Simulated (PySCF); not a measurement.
# Basis-set dependence of population analyses: `N[SiH]1C=CC=C1`

Compound: C₄H₇NSi.
SMILES with atom numbers: `[NH2:1][SiH:2]1[CH:3]=[CH:4][CH:5]=[CH:6]1` (hydrogens: H7, H8 on N1; H9 on Si2; H10 on C3; H11 on C4; H12 on C5; H13 on C6)

PBE0 throughout (PySCF), one geometry, spherical d and f functions. Isolated species at its PBE0-D3(BJ)/def2-SVP geometry (one conformer only). Atoms taken as equivalent share a column and are averaged. The first 7 of 8 kinds of atom are listed.

Mulliken charges (e):

| basis | functions | N1 | Si2 | C3/C6 | C4/C5 | H7/H8 | H9 | H10/H13 |
| --- | --- | --- | --- | --- | --- | --- | --- | --- |
| STO-3G | 41 | -0.586 | +0.799 | -0.264 | -0.100 | +0.172 | -0.118 | +0.072 |
| 6-31G | 72 | -0.989 | +0.999 | -0.513 | -0.105 | +0.334 | -0.117 | +0.169 |
| pcSseg-0 | 72 | -1.044 | +1.465 | -0.806 | -0.178 | +0.324 | -0.063 | +0.245 |
| 6-31G* | 102 | -0.916 | +0.687 | -0.384 | -0.153 | +0.351 | -0.086 | +0.175 |
| cc-pVDZ | 123 | -0.312 | +0.512 | -0.180 | -0.017 | +0.109 | -0.073 | +0.017 |
| def2-SVP | 123 | -0.403 | +0.655 | -0.271 | -0.023 | +0.139 | -0.085 | +0.043 |
| aug-cc-pVDZ | 205 | -0.373 | +0.800 | -0.082 | +0.853 | -0.051 | +0.239 | -0.561 |
| 6-311+G(2d,p) | 212 | -0.821 | +1.049 | -0.489 | -0.033 | +0.233 | -0.081 | +0.107 |
| def2-TZVP | 234 | -0.641 | +0.469 | -0.280 | -0.102 | +0.241 | -0.034 | +0.126 |
| cc-pVTZ | 282 | -0.358 | +0.408 | -0.265 | -0.101 | +0.142 | -0.057 | +0.110 |
| IGLO-III | 289 | -0.703 | +1.006 | -0.412 | -0.015 | +0.203 | -0.177 | +0.083 |
| pcSseg-2 | 321 | -0.551 | +0.761 | -0.266 | -0.023 | +0.158 | -0.127 | +0.054 |

IAO charges (e):

```csv
basis,functions,N1,Si2,C3/C6,C4/C5,H7/H8,H9,H10/H13
STO-3G,41,-0.683,+0.955,-0.390,-0.147,+0.198,-0.109,+0.130
6-31G,72,-0.804,+0.885,-0.433,-0.138,+0.267,-0.092,+0.160
pcSseg-0,72,-0.782,+0.910,-0.438,-0.136,+0.255,-0.097,+0.157
6-31G*,102,-0.822,+1.002,-0.454,-0.128,+0.263,-0.128,+0.152
cc-pVDZ,123,-0.814,+0.993,-0.452,-0.133,+0.262,-0.126,+0.154
def2-SVP,123,-0.808,+1.005,-0.451,-0.128,+0.258,-0.132,+0.150
aug-cc-pVDZ,205,-0.846,+1.001,-0.460,-0.136,+0.273,-0.123,+0.160
"6-311+G(2d,p)",212,-0.856,+1.034,-0.468,-0.135,+0.274,-0.132,+0.159
def2-TZVP,234,-0.855,+1.045,-0.470,-0.134,+0.272,-0.136,+0.159
cc-pVTZ,282,-0.850,+1.032,-0.467,-0.135,+0.272,-0.133,+0.158
IGLO-III,289,-0.859,+1.043,-0.470,-0.136,+0.274,-0.135,+0.160
pcSseg-2,321,-0.857,+1.043,-0.471,-0.134,+0.273,-0.135,+0.159
```

Hirshfeld charges (e):

| basis | functions | N1 | Si2 | C3/C6 | C4/C5 | H7/H8 | H9 | H10/H13 |
| --- | --- | --- | --- | --- | --- | --- | --- | --- |
| STO-3G | 41 | -0.309 | +0.473 | -0.135 | -0.043 | +0.093 | -0.079 | +0.022 |
| 6-31G | 72 | -0.320 | +0.354 | -0.156 | -0.040 | +0.119 | -0.074 | +0.049 |
| pcSseg-0 | 72 | -0.314 | +0.381 | -0.155 | -0.042 | +0.118 | -0.077 | +0.040 |
| 6-31G* | 102 | -0.307 | +0.331 | -0.151 | -0.037 | +0.122 | -0.079 | +0.048 |
| cc-pVDZ | 123 | -0.307 | +0.360 | -0.152 | -0.040 | +0.119 | -0.084 | +0.044 |
| def2-SVP | 123 | -0.308 | +0.365 | -0.153 | -0.041 | +0.120 | -0.085 | +0.043 |
| aug-cc-pVDZ | 205 | -0.322 | +0.382 | -0.158 | -0.049 | +0.116 | -0.077 | +0.048 |
| 6-311+G(2d,p) | 212 | -0.317 | +0.375 | -0.157 | -0.048 | +0.116 | -0.078 | +0.047 |
| def2-TZVP | 234 | -0.318 | +0.369 | -0.156 | -0.045 | +0.119 | -0.080 | +0.047 |
| cc-pVTZ | 282 | -0.319 | +0.370 | -0.155 | -0.044 | +0.119 | -0.081 | +0.046 |
| IGLO-III | 289 | -0.318 | +0.374 | -0.155 | -0.048 | +0.117 | -0.076 | +0.046 |
| pcSseg-2 | 321 | -0.323 | +0.380 | -0.157 | -0.046 | +0.118 | -0.080 | +0.046 |

Some averages cover members that differ in this geometry, most widely: C4/C5, Mulliken in 6-311+G(2d,p) -0.052 to -0.013; C3/C6, Mulliken in pcSseg-2 -0.280 to -0.252; C4/C5, Mulliken in pcSseg-2 -0.036 to -0.010 e.

Problem. Which scheme is steadiest as the basis changes?

Solution. Largest range over the bases for any column: Hirshfeld 0.14 e, IAO 0.18 e, Mulliken 1.06 e. Hirshfeld charges move least and Mulliken charges most, counted in e. Without the minimal STO-3G basis the ranges are Hirshfeld 0.05, IAO 0.16, Mulliken 1.06 e.

Problem. How much do the charges still move between the two largest bases, IGLO-III and pcSseg-2?

Solution. At most, over all atoms: Mulliken 0.245 e, IAO 0.002 e, Hirshfeld 0.005 e.

Problem. What do the same runs give for the total energy, the frontier levels and the dipole moment?

Solution. 
```json
{"basis": "STO-3G", "energy (Eh)": "-494.5418", "HOMO (eV)": "-3.84", "LUMO (eV)": "2.04", "μ (D)": "1.19"}
{"basis": "6-31G", "energy (Eh)": "-500.3815", "HOMO (eV)": "-6.37", "LUMO (eV)": "-1.18", "μ (D)": "1.39"}
{"basis": "pcSseg-0", "energy (Eh)": "-499.6802", "HOMO (eV)": "-6.67", "LUMO (eV)": "-1.46", "μ (D)": "1.37"}
{"basis": "6-31G*", "energy (Eh)": "-500.4674", "HOMO (eV)": "-6.29", "LUMO (eV)": "-1.17", "μ (D)": "1.36"}
{"basis": "cc-pVDZ", "energy (Eh)": "-500.5010", "HOMO (eV)": "-6.42", "LUMO (eV)": "-1.30", "μ (D)": "1.28"}
{"basis": "def2-SVP", "energy (Eh)": "-500.2511", "HOMO (eV)": "-6.51", "LUMO (eV)": "-1.39", "μ (D)": "1.31"}
{"basis": "aug-cc-pVDZ", "energy (Eh)": "-500.5193", "HOMO (eV)": "-6.59", "LUMO (eV)": "-1.57", "μ (D)": "1.10"}
{"basis": "6-311+G(2d,p)", "energy (Eh)": "-500.5681", "HOMO (eV)": "-6.60", "LUMO (eV)": "-1.60", "μ (D)": "1.16"}
{"basis": "def2-TZVP", "energy (Eh)": "-500.5873", "HOMO (eV)": "-6.58", "LUMO (eV)": "-1.54", "μ (D)": "1.21"}
{"basis": "cc-pVTZ", "energy (Eh)": "-500.5833", "HOMO (eV)": "-6.55", "LUMO (eV)": "-1.49", "μ (D)": "1.20"}
{"basis": "IGLO-III", "energy (Eh)": "-500.5934", "HOMO (eV)": "-6.59", "LUMO (eV)": "-1.58", "μ (D)": "1.15"}
{"basis": "pcSseg-2", "energy (Eh)": "-500.5955", "HOMO (eV)": "-6.62", "LUMO (eV)": "-1.60", "μ (D)": "1.17"}
```

The dipole is fixed by the density alone, so its range of 0.29 D shows that the density itself changes with the basis, not only its division among atoms.

Timing: 12 timed runs behind this (inputs of 13 atoms) took 3.2 to 47 s of wall time each (median 17 s), on one thread of Arm Neoverse V1. Among them: PBE0/STO-3G NMR shielding, 3.2 s; PBE0/6-31G NMR shielding, 6.3 s; PBE0/def2-SVP NMR shielding, 9.8 s; PBE0/6-311+G(2d,p) NMR shielding, 24 s; PBE0/IGLO-III NMR shielding, 35 s; PBE0/pcSseg-2 NMR shielding, 47 s. Each time covers all that its run computed. The hosts were shared, so the times are rough.
